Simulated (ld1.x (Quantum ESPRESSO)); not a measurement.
gold: ultrasoft pseudisation with revPBE, scalar-relativistic reference atom.

ld1.x (Quantum ESPRESSO) 7.5 was run on this input:

```
&input
   title='Au', zed=79., rel=1, dft='REVPBE', iswitch=3,
   config='[Xe] 4f14 5d10 6s1 6p0',
   nld=3, rlderiv=1.95, eminld=-10.0, emaxld=5.0, deld=0.04
 /
 &inputp
   pseudotype=3, tm=.true., lloc=-1, rcloc=1.15,
   nlcc=.true., rcore=0.70,
   file_pseudopw='Au.UPF', file_wfcaegen='ae.wfc', file_wfcncgen='nc.wfc', file_beta='beta', file_chi='chi', file_wfcusgen='us.wfc'
 /
6
5S  1  0   2.00   0.00  1.20  1.45  0.0
6S  2  0   1.00   0.00  1.20  1.45  0.0
5P  2  1   6.00   0.00  1.40  1.45  0.0
6P  3  1   0.00   0.00  1.40  1.45  0.0
5D  3  2  10.00   0.00  1.65  1.80  0.0
5D  3  2   0.00  -0.10  1.65  1.80  0.0
 &test
   configts(1)='5s2 5p6 5d10 6s1 6p0'
 /
```

Command:

```bash
ld1.x < Au.in > Au.out
```

Resulting log (shortened: banner, matrices, multipoles, cross overlaps and the repeated all-electron block are left out):

```
Program LD1 v.7.5
     --------------------------- All-electron run ----------------------------

     Au
     scalar relativistic calculation

     atomic number is 79.00
     dft =REVPBE   lsd =0 sic =0 latt =0  beta=0.20 tr2=1.0E-14
     Exchange-correlation= REVPBE
                           (   1   4   4   4   0   0   0)
     mesh =1279 r(mesh) = 100.03820 a.u. xmin = -7.00 dx = 0.01250
     1 Ry =  13.60569312 eV, c = 137.03599908

     n l     nl                  e(Ry)          e(Ha)          e(eV)
     1 0     1S 1( 2.00)     -5937.9847     -2968.9924    -80790.3980
     2 0     2S 1( 2.00)     -1047.6703      -523.8352    -14254.2807
     2 1     2P 1( 6.00)      -905.5090      -452.7545    -12320.0779
     3 0     3S 1( 2.00)      -247.2740      -123.6370     -3364.3335
     3 1     3P 1( 6.00)      -206.0495      -103.0247     -2803.4457
     4 0     4S 1( 2.00)       -53.6700       -26.8350      -730.2177
     4 1     4P 1( 6.00)       -40.1563       -20.0781      -546.3543
     3 2     3D 1(10.00)      -162.0776       -81.0388     -2205.1787
     5 0     5S 1( 2.00)        -7.9570        -3.9785      -108.2600
     5 1     5P 1( 6.00)        -4.3876        -2.1938       -59.6968
     4 2     4D 1(10.00)       -23.9473       -11.9737      -325.8201
     4 3     4F 1(14.00)        -5.9544        -2.9772       -81.0136
     5 2     5D 1(10.00)        -0.5003        -0.2502        -6.8075
     6 0     6S 1( 1.00)        -0.4155        -0.2077        -5.6525
     6 1     6P 1( 0.00)        -0.0548        -0.0274        -0.7455

     final scf error:  4.7E-15 reached in  34 iterations

     Etot =  -38024.533135 Ry,  -19012.266567 Ha, -517350.128978 eV

     Ekin =   42557.360054 Ry,   21278.680027 Ha,  579022.381013 eV
     Encl =  -94629.351114 Ry,  -47314.675557 Ha,-1287497.911688 eV
     Eh   =   14772.830866 Ry,    7386.415433 Ha,  200994.603327 eV
     Exc  =    -725.372941 Ry,    -362.686470 Ha,   -9869.201630 eV

     normalization and overlap integrals

     s(1S/1S) =  1.000000  <r> =   0.0169  <r2> =    0.0004  r(max) =   0.0104
     s(2S/2S) =  1.000000  <r> =   0.0711  <r2> =    0.0060  r(max) =   0.0604
     s(2P/2P) =  1.000000  <r> =   0.0642  <r2> =    0.0050  r(max) =   0.0501
     s(3S/3S) =  1.000000  <r> =   0.1838  <r2> =    0.0386  r(max) =   0.1704
     s(3P/3P) =  1.000000  <r> =   0.1851  <r2> =    0.0397  r(max) =   0.1683
     s(4S/4S) =  1.000000  <r> =   0.4070  <r2> =    0.1869  r(max) =   0.3841
     s(4P/4P) =  1.000000  <r> =   0.4335  <r2> =    0.2136  r(max) =   0.4038
     s(3D/3D) =  1.000000  <r> =   0.1677  <r2> =    0.0329  r(max) =   0.1378
     s(5S/5S) =  1.000000  <r> =   0.9272  <r2> =    0.9649  r(max) =   0.8441
     s(5P/5P) =  1.000000  <r> =   1.0734  <r2> =    1.3045  r(max) =   0.9565
     s(4D/4D) =  1.000000  <r> =   0.4583  <r2> =    0.2427  r(max) =   0.4088
     s(4F/4F) =  1.000000  <r> =   0.4987  <r2> =    0.3015  r(max) =   0.3746
     s(5D/5D) =  1.000000  <r> =   1.6178  <r2> =    3.1775  r(max) =   1.2129
     s(6S/6S) =  1.000000  <r> =   2.8733  <r2> =    9.5723  r(max) =   2.3234
     s(6P/6P) =  1.000000  <r> =   5.2957  <r2> =   34.2881  r(max) =   3.7361

     ------------------------ End of All-electron run ------------------------

     --------------------- Generating US pseudopotential ---------------------

      Generating local potential from pseudized AE potential:
      Matching radius rcloc =   1.1500

      Local pseudo, rcloc= 1.139 Estimated cut-off energy=    19.52 Ry

      Computing core charge for nlcc:

       r > 0.71 : true rho core
       r < 0.71 : rho core = a sin(br)/r    a=  64.86  b=   3.76

      Integrated core pseudo-charge :  16.32

      Wfc   5S  rcut= 1.198  Using Troullier-Martins method
      Wfc-us  5S rcutus= 1.463  Estimated cut-off energy=    25.89 Ry

      Wfc   6S  rcut= 1.198  Using Troullier-Martins method
      Wfc-us  6S rcutus= 1.463  Estimated cut-off energy=    51.63 Ry

      Wfc   5P  rcut= 1.392  Using Troullier-Martins method
      Wfc-us  5P rcutus= 1.463  Estimated cut-off energy=    39.04 Ry

      Wfc   6P  rcut= 1.392  Using Troullier-Martins method
      Wfc-us  6P rcutus= 1.463  Estimated cut-off energy=    66.17 Ry

      Wfc   5D  rcut= 1.658  Using Troullier-Martins method
      Wfc-us  5D rcutus= 1.787  Estimated cut-off energy=    36.24 Ry

      Wfc   5D  rcut= 1.658  Using Troullier-Martins method
      Wfc-us  5D rcutus= 1.787  Estimated cut-off energy=    37.85 Ry

     ------------------- End of pseudopotential generation -------------------

     Computing logarithmic derivative in   1.93832
     Computing logarithmic derivative in   1.93832
     Computing the partial wave expansion
     R is outside the sphere for l=    0 j= 0.00
     R is outside the sphere for l=    0 j= 0.00
     R is outside the sphere for l=    1 j= 0.00
     R is outside the sphere for l=    1 j= 0.00
     R is outside the sphere for l=    2 j= 0.00
     R is outside the sphere for l=    2 j= 0.00

     ---------------------- Testing the pseudopotential ----------------------

     Au
     scalar relativistic calculation

     atomic number is 79.00   valence charge is 19.00
     dft =REVPBE   lsd =0 sic =0 latt =0  beta=0.20 tr2=1.0E-14
     mesh =1279 r(mesh) = 100.03820 xmin = -7.00 dx = 0.01250

     n l     nl             e AE (Ry)        e PS (Ry)    De AE-PS (Ry)
     1 0     5S   1( 2.00)       -7.95696       -8.02163        0.06467  !
     2 1     5P   1( 6.00)       -4.38763       -4.44598        0.05835  !
     3 2     5D   1(10.00)       -0.50034       -0.54769        0.04735  !
     2 0     6S   1( 1.00)       -0.41545       -0.32304       -0.09241  !
     3 1     6P   1( 0.00)       -0.05479       -0.04648       -0.00832  !

     eps = 2.1E-15  iter = 23

     Etot =  -38024.533135 Ry,  -19012.266567 Ha, -517350.128978 eV
     Etotps =  -324.752222 Ry,    -162.376111 Ha,   -4418.479070 eV

     Ekin =      95.206779 Ry,      47.603390 Ha,    1295.354224 eV
     Encl =    -604.592049 Ry,    -302.296024 Ha,   -8225.893877 eV
     Ehrt =     231.873407 Ry,     115.936704 Ha,    3154.798420 eV
     Ecxc =     -82.089980 Ry,     -41.044990 Ha,   -1116.891080 eV
     (Ecc =     -50.518327 Ry,     -25.259164 Ha,    -687.336859 eV)
     Epseu=      34.849621 Ry,      17.424810 Ha,     474.153243 eV

     ---------------------- End of pseudopotential test ----------------------
```

Generation and configuration tests took about 1.3 s on one core of a shared server CPU.

Transferability test of the new file with ld1.x, input:

```
&input
   title='Au', zed=79., rel=1, dft='REVPBE', iswitch=2,
   config='[Xe] 4f14 5d10 6s1 6p0'
 /
 &test
   file_pseudo='Au.UPF', nconf=8,
   configts(1)='5s2 5p6 5d10 6s1 6p0',
   configts(2)='5s2 5p6 5d10 6s0 6p0',
   configts(3)='5s2 5p6 5d9 6s0 6p0',
   configts(4)='5s2 5p6 5d8 6s0 6p0',
   configts(5)='5s2 5p6 5d7 6s0 6p0',
   configts(6)='5s2 5p5 5d10 6s1 6p0',
   configts(7)='5s2 5p6 5d9 6s1 6p1',
   configts(8)='5s2 5p6 5d9 6s1 6p0'
 /
```

```bash
ld1.x < Au.test.in > Au.test.out
```

Pseudopotential blocks of its output, shortened (energy terms left out):

```
     ---------------------- Testing the pseudopotential ----------------------

     n l     nl             e AE (Ry)        e PS (Ry)    De AE-PS (Ry)
     1 0     5S   1( 2.00)       -7.95696       -8.02163        0.06467  !
     2 1     5P   1( 6.00)       -4.38763       -4.44598        0.05835  !
     3 2     5D   1(10.00)       -0.50034       -0.54769        0.04735  !
     2 0     6S   1( 1.00)       -0.41545       -0.32304       -0.09241  !
     3 1     6P   1( 0.00)       -0.05479       -0.04648       -0.00832  !

     eps = 2.1E-15  iter = 23

     Etot =  -38024.533135 Ry,  -19012.266567 Ha, -517350.128979 eV
     Etotps =  -324.752222 Ry,    -162.376111 Ha,   -4418.479070 eV

     ---------------------- End of pseudopotential test ----------------------

          ---------------------- Testing the pseudopotential ----------------------

     n l     nl             e AE (Ry)        e PS (Ry)    De AE-PS (Ry)
     1 0     5S   1( 2.00)       -8.58086       -8.59316        0.01231  !
     2 1     5P   1( 6.00)       -5.01567       -5.02163        0.00596  !
     3 2     5D   1(10.00)       -1.12013       -1.12021        0.00009
     2 0     6S   1( 0.00)       -0.96047       -0.80967       -0.15080  !
     3 1     6P   1( 0.00)       -0.48852       -0.42830       -0.06023  !

     eps = 5.1E-15  iter = 15

     Etot =  -38023.850998 Ry,  -19011.925499 Ha, -517340.848035 eV
     Etotps =  -324.191585 Ry,    -162.095792 Ha,   -4410.851216 eV
     dEtot_ae =       0.682137 Ry
     dEtot_ps =       0.560637 Ry,   Delta E=       0.121500 Ry

     ---------------------- End of pseudopotential test ----------------------
```

The test run then stopped with an error in chargeps: “negative rho”.
